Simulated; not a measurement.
A set of 12 reactions (ligand exchange), with CCSD(T)/CBS values in kJ/mol:

```tsv
reaction	ΔE
`O=C=[N][AlH2]` + `CNC` → `C[N](C)[AlH2]` + `N=C=O`	51.7
`F[SiH2][SnH3]` + H₂S → `S[SiH2][SnH3]` + H–F	58.8
`FC1([SiH3])C[SiH2]1` + `OC(F)F` → `FC(F)O[SiH3]` + `FC1C[SiH2]1`	-80.3
`CB(Br)CF` + CH₃SH → `CSB(C)Br` + `CF`	-89.9
`[OH][GeH]([OH])[F]` + CH₃OH → `C[O][GeH]([OH])[OH]` + H–F	26.9
`CC(C)[CH2][AlH2]` + `NB(O)F` → `OB(F)[NH][AlH2]` + `CC(C)C`	-118.5
`Cl[SiH2][SbH2]` + HI → `[SbH2][I]` + `[SiH3]Cl`	-58.1
`O[SiH](O)[O][AlH2]` + HCl → `[AlH2][Cl]` + `O[SiH](O)O`	-5.4
`OBSCO` + `OBF` → `OBOBF` + `OCS`	-25.3
`[NH2][AlH][CH2]Cl` + HCl → `Cl[CH2][AlH][Cl]` + NH₃	-79.9
`C[Si](C)(F)S` + NH₃ → `C[Si](C)(N)S` + H–F	84.8
`C=NB[SiH3]` + `NCN` → `NCN[SiH3]` + `BN=C`	-50.5
```

Isolated molecules relaxed with PBE0-D4/def2-TZVP; ΔE leaves out vibrations. CCSD(T)/CBS is the MP2 limit (def2-TZVPP, def2-QZVPP) plus CCSD(T) − MP2 in def2-TZVPP, frozen cores. This one scheme is used for every species. DFT in def2-TZVPP. B3LYP here is the variant with VWN-RPA as its local correlation; programs differ in this. Elements past krypton have def2 core potentials. For Br, Ge, I, Sb, Sn outer-core shells are correlated without core-valence functions, which leaves a few kJ/mol of doubt a bond. Scalar relativity is left out up to krypton. Each species was taken in one conformer, which may not be the lowest. Close contacts that the SMILES don't draw, and that count in the energies: Cl···Al 2.70 Å in `[NH2][AlH][CH2]Cl`; Al···Cl 2.46 Å in `Cl[CH2][AlH][Cl]`.

Task: Give the mean, mean absolute and largest difference (level minus CCSD(T)/CBS, kJ/mol) for: PBE-D4, r2SCAN-D4, B3LYP-D4, B2PLYP, PBE, PBE0, HF/def2-TZVPP, SCS-MP2/def2-TZVPP, CCSD/def2-TZVPP, MP2/def2-QZVPP, SCS-MP2/def2-QZVPP, HF/CBS(def2), MP2/CBS(def2), CCSD/CBS(def2). (Estimate.)

Result: the program gave:
```
             level  mean  mean absolute  largest
            PBE-D4   3.6            8.0     17.1
         r2SCAN-D4   2.4            4.0      9.7
          B3LYP-D4   1.9            2.9      7.8
            B2PLYP   1.8            4.8     11.6
               PBE   4.6            7.5     18.3
              PBE0   3.0            5.2     11.3
     HF/def2-TZVPP   0.3           17.6     28.5
SCS-MP2/def2-TZVPP  -0.2            3.9     -8.5
   CCSD/def2-TZVPP   1.9            4.5      8.2
    MP2/def2-QZVPP  -2.1            2.8     -8.4
SCS-MP2/def2-QZVPP  -1.1            4.0     -9.5
      HF/CBS(def2)   0.4           18.6     30.6
     MP2/CBS(def2)  -2.9            3.7     -9.1
    CCSD/CBS(def2)   0.3            2.9     -5.1
```

The largest T1 diagnostic in the set is 0.018, for `N=C=O` (customary mark 0.02).

CCSD(T)/CBS is a level of theory with its own doubt, and the functionals carry their triple-zeta basis error, so these figures describe this set and don't rank the functionals.

Wall times of runs on species here (2 to 16 atoms): PBE-D4/def2-TZVPP single point (44 runs), 0.2 to 8.5 s each; B3LYP-D4/def2-TZVPP single point (44 runs), 0.25 to 15 s each; r2SCAN-D4/def2-TZVPP single point (44 runs), 0.45 to 12 s each; MP2/def2-QZVPP single point (31 runs), 6 to 68 s each; PBE0-D4/def2-TZVP relaxation (44 runs), 0.6 s to 2.6 min each; PBE0-D4/def2-TZVP vibrational analysis (38 runs), 1.2 s to 8.3 min each. They ran on 2 to 4 threads of various AMD EPYC, Arm Neoverse and Intel Xeon processors (where recorded). Some hosts were shared with other jobs. The program was a development build.
